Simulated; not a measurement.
The numbers below are computed, except where a source is named.
C VI, configuration 1s0.75 2p0.25 (fractional occupations, a model configuration).

Level of theory: scalar-relativistic Kohn-Sham, exchange-only B88, spin-polarised, spherical densities, finite nucleus; open shells are filled with parallel spins first; Fermi nuclear charge, rms radius 2.4702 fm (a radial shooting solver on a logarithmic mesh with Libxc functionals).

Energy parts (eV):
total: -399.884
kinetic: 400.258
electron-nucleus: -798.295
Hartree: 36.808
exchange: -38.655

Orbitals (lengths in bohr, moments of r in powers of bohr; <r^-3> diverges for s and p1/2; r(max) is where P^2 peaks):
orbital	occ.	eigenvalue (eV)	<r^-3>	r(max)
1s up	0.75	-463.7590	-	0.1649
2p up	0.25	-101.3625	7.873	0.7037

The highest occupied level is 2p up at -101.36 eV. Spin moment in Bohr magnetons: 1.

The run behind this took 0.04 s (wall time) on one thread (processor not recorded).
